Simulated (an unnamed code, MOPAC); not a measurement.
C$_{13}$H$_{25}$N$_{3}$Sn, SMILES `C[N]([Sn]([CH2]c1ccccc1)([N](C)C)[N](C)C)C`, neutral singlet in the gas phase. In the def2 sets core potentials replace the inner electrons of Sn.

Cartesian coordinates (Å):
```xyz
42

C     -1.9864     0.4017     3.1899
N     -2.0183     0.6782     1.7807
C     -3.3394     0.9197     1.2631
Sn    -0.6249    -0.1398     0.5280
C      1.2921    -0.3470     1.5216
C      2.3385    -0.0380     0.5006
C      2.8574    -1.0414    -0.3296
C      3.7738    -0.7373    -1.3334
C      4.1897     0.5784    -1.5320
C      3.6823     1.5863    -0.7124
C      2.7664     1.2807     0.2906
N     -1.0881    -1.9025    -0.3911
C     -2.2071    -1.9383    -1.2945
C     -0.7773    -3.1704     0.2046
N     -0.6458     1.1469    -1.0411
C     -0.7158     2.5637    -0.8065
C      0.0430     0.7830    -2.2531
H     -2.5787    -0.4919     3.4867
H     -2.3916     1.2550     3.7695
H     -0.9538     0.2413     3.5401
H     -4.0350     0.0634     1.4017
H     -3.2975     1.1450     0.1857
H     -3.8044     1.7931     1.7622
H      1.3079     0.3620     2.3615
H      1.3831    -1.3661     1.9225
H      2.5279    -2.0751    -0.1918
H      4.1645    -1.5365    -1.9681
H      4.9062     0.8175    -2.3210
H      4.0005     2.6218    -0.8566
H      2.3671     2.0804     0.9212
H     -2.0136    -2.6304    -2.1386
H     -2.3863    -0.9404    -1.7247
H     -3.1520    -2.2742    -0.8143
H      0.0956    -3.0942     0.8728
H     -1.6116    -3.6015     0.8005
H     -0.5212    -3.9213    -0.5699
H     -1.2167     2.7729     0.1518
H     -1.2976     3.0698    -1.6027
H      0.2823     3.0531    -0.7806
H     -0.4804     1.1914    -3.1406
H      1.0894     1.1529    -2.2891
H      0.0758    -0.3119    -2.3637
```
Charge 0, spin multiplicity 1.

All levels are single points at this geometry (PBE0-D3(BJ)/def2-SVP); Pople sets use spherical d functions. Orbital energies aren't observables, and empty levels follow the basis.

```json
[
 {"level": "CAM-B3LYP-D3(BJ)/def2-SVP in the unnamed code", "HOMO (eV)": "-6.87", "LUMO (eV)": "0.75", "gap (eV)": "7.62", "dipole (D)": "1.03", "vertical IE, Delta-SCF (eV)": "–"},
 {"level": "PBE-D3(BJ)/def2-SVP in the unnamed code", "HOMO (eV)": "-4.24", "LUMO (eV)": "-1.25", "gap (eV)": "3.00", "dipole (D)": "0.91", "vertical IE, Delta-SCF (eV)": "6.40"},
 {"level": "PBE0-D3(BJ)/def2-SVP in the unnamed code", "HOMO (eV)": "-5.55", "LUMO (eV)": "-0.37", "gap (eV)": "5.18", "dipole (D)": "0.97", "vertical IE, Delta-SCF (eV)": "6.94"},
 {"level": "AM1 in MOPAC", "HOMO (eV)": "-8.02", "LUMO (eV)": "-0.29", "gap (eV)": "7.72", "dipole (D)": "1.66", "vertical IE, Delta-SCF (eV)": "–"},
 {"level": "PM3 in MOPAC", "HOMO (eV)": "-8.46", "LUMO (eV)": "-0.93", "gap (eV)": "7.53", "dipole (D)": "0.84", "vertical IE, Delta-SCF (eV)": "–"},
 {"level": "PM6 in MOPAC", "HOMO (eV)": "-7.61", "LUMO (eV)": "0.21", "gap (eV)": "7.81", "dipole (D)": "1.84", "vertical IE, Delta-SCF (eV)": "–"},
 {"level": "PM7 in MOPAC", "HOMO (eV)": "-7.32", "LUMO (eV)": "0.49", "gap (eV)": "7.81", "dipole (D)": "1.98", "vertical IE, Delta-SCF (eV)": "–"}
]
```

The unnamed code is a quantum-chemistry and plane-wave program.
